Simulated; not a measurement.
The actinium ion Ac9+, configuration [Hg].

All-electron calculation, non-relativistic Kohn-Sham, PBE, spin-unpolarised, spherical densities, point nucleus; relativity is left out, which matters for an element this heavy. Program: a radial shooting solver on a logarithmic mesh with Libxc functionals.

Energy parts (Ry):
total: -47416.6541
kinetic: 47407.2388
electron-nucleus: -111864.6870
Hartree: 17858.3583
exchange-correlation: -817.5642

Orbitals (lengths in bohr, moments of r in powers of bohr; r(max) is where P^2 peaks; r(90%) holds 90 % of the orbital's charge):
orbital  occ.  eigenvalue (Ry)   r(max)  r(90%)       <r^4>      <r^2>
1s          2        -6898.693  0.01128  0.0302   3.748e-07  0.0003858
2s          2        -1193.948  0.06111   0.109  0.00005901   0.005942
2p          6        -1153.924  0.04731  0.0969  0.00003665   0.004367
3s          2        -302.8576   0.1656   0.259    0.001921    0.03601
3p          6        -283.4434   0.1552   0.251    0.001673    0.03291
3d         10        -247.1852   0.1212   0.226    0.001077    0.02499
4s          2        -80.45421   0.3628   0.544     0.03829     0.1641
4p          6        -71.62036   0.3599   0.550     0.03976     0.1655
4d         10        -55.19534   0.3482   0.562     0.04242     0.1661
4f         14        -32.57336   0.2984   0.576     0.04690     0.1617
5s          2        -23.31798   0.7562    1.12      0.7058     0.7113
5p          6        -19.99371   0.7825    1.19      0.8646     0.7811
5d         10        -14.23153   0.8496    1.35       1.430     0.9843
5f          0         -7.78127    1.062    1.87       5.034      1.776
6s          2         -9.32926    1.548    2.24       11.14      2.869
6p          0         -8.20307    1.656    2.41       14.83      3.303
6d          0         -6.34428    1.930    2.82       27.67      4.497
7s          0         -5.10240    2.812    3.79       94.36      8.457

The highest occupied level is 6s at -126.93 eV. For comparison, the ionisation energy in NIST's Atomic Spectra Database is 144 eV (theoretical). In exact Kohn-Sham theory the highest level is minus the ionisation energy, but local and semilocal functionals leave it too shallow, through self-interaction and a potential that decays too fast; potentials with the right tail come closer. Summed over all electrons, <r^2> = 27.49 bohr^2, which gives a Langevin (diamagnetic) susceptibility term of -21.8 x 10^-6 cm^3/mol. Virial ratio -V/T = 2.00020.

Cost: the calculation behind this took 0.17 s of wall time on one thread (processor not recorded).
